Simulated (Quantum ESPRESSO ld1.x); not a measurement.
The numbers below are computed, except where a source is named.
Input (ld1.x (Quantum ESPRESSO 7.5)):

```
 &input
    zed=87.0,
    iswitch=1,
    rel=0,
    dft='SLA-VWN',
    config='[Xe] 4f14 5d10',
    prefix='ld1',
    max_out_wfc=37,
    file_charge='ld1.rho',
 /
```

It prints (banner and zero overlaps left out):

```
     Program LD1 v.7.5 starts

     --------------------------- All-electron run ----------------------------

     atomic number is 87.00
     dft =SLA-VWN   lsd =0 sic =0 latt =0  beta=0.20 tr2=1.0E-14
     Exchange-correlation= SLA-VWN
                           (   1   2   0   0   0   0   0)
     mesh =2009 r(mesh) =  99.29467 a.u. xmin = -7.00 dx = 0.00800
     1 Ry =  13.60569312 eV

     n l     nl                  e(Ry)          e(Ha)          e(eV)
     1 0     1S 1( 2.00)     -6575.0361     -3287.5181    -89457.9239
     2 0     2S 1( 2.00)     -1131.8915      -565.9457    -15400.1678
     2 1     2P 1( 6.00)     -1093.2692      -546.6346    -14874.6847
     3 0     3S 1( 2.00)      -284.3122      -142.1561     -3868.2645
     3 1     3P 1( 6.00)      -265.6104      -132.8052     -3613.8134
     4 0     4S 1( 2.00)       -74.0676       -37.0338     -1007.7413
     4 1     4P 1( 6.00)       -65.6415       -32.8207      -893.0981
     3 2     3D 1(10.00)      -230.5698      -115.2849     -3137.0624
     5 0     5S 1( 2.00)       -21.1900       -10.5950      -288.3048
     5 1     5P 1( 6.00)       -18.0914        -9.0457      -246.1455
     4 2     4D 1(10.00)       -49.9688       -24.9844      -679.8604
     4 3     4F 1(14.00)       -28.4437       -14.2219      -386.9966
     5 2     5D 1(10.00)       -12.7715        -6.3857      -173.7646

     final scf error:  4.3E-15 reached in  30 iterations

     Etot =  -44903.914178 Ry,  -22451.957089 Ha, -610948.876327 eV

     Ekin =   44890.945545 Ry,   22445.472772 Ha,  610772.429084 eV
     Encl = -106021.039038 Ry,  -53010.519519 Ha,-1442489.721733 eV
     Eh   =   16996.323448 Ry,    8498.161724 Ha,  231246.761050 eV
     Exc  =    -770.144133 Ry,    -385.072066 Ha,  -10478.344728 eV

     normalization and overlap integrals

     s(1S/1S) =  1.000000  <r> =   0.0174  <r2> =    0.0004  r(max) =   0.0116
     s(2S/2S) =  1.000000  <r> =   0.0730  <r2> =    0.0062  r(max) =   0.0627
     s(2P/2P) =  1.000000  <r> =   0.0616  <r2> =    0.0046  r(max) =   0.0485
     s(3S/3S) =  1.000000  <r> =   0.1826  <r2> =    0.0380  r(max) =   0.1703
     s(3P/3P) =  1.000000  <r> =   0.1734  <r2> =    0.0347  r(max) =   0.1598
     s(4S/4S) =  1.000000  <r> =   0.3943  <r2> =    0.1749  r(max) =   0.3731
     s(4P/4P) =  1.000000  <r> =   0.3950  <r2> =    0.1768  r(max) =   0.3701
     s(3D/3D) =  1.000000  <r> =   0.1506  <r2> =    0.0264  r(max) =   0.1247
     s(5S/5S) =  1.000000  <r> =   0.8343  <r2> =    0.7767  r(max) =   0.7851
     s(5P/5P) =  1.000000  <r> =   0.8764  <r2> =    0.8605  r(max) =   0.8172
     s(4D/4D) =  1.000000  <r> =   0.3944  <r2> =    0.1788  r(max) =   0.3585
     s(4F/4F) =  1.000000  <r> =   0.3892  <r2> =    0.1782  r(max) =   0.3104
     s(5D/5D) =  1.000000  <r> =   0.9923  <r2> =    1.1131  r(max) =   0.8923

     ------------------------ End of All-electron run ------------------------
```

Run on one thread of a shared host, so times are rough (Intel(R) Xeon(R) Processor @ 2.60GHz): 0.53 s of CPU time, 1.1 s wall, 30 iterations on 2009 mesh points.
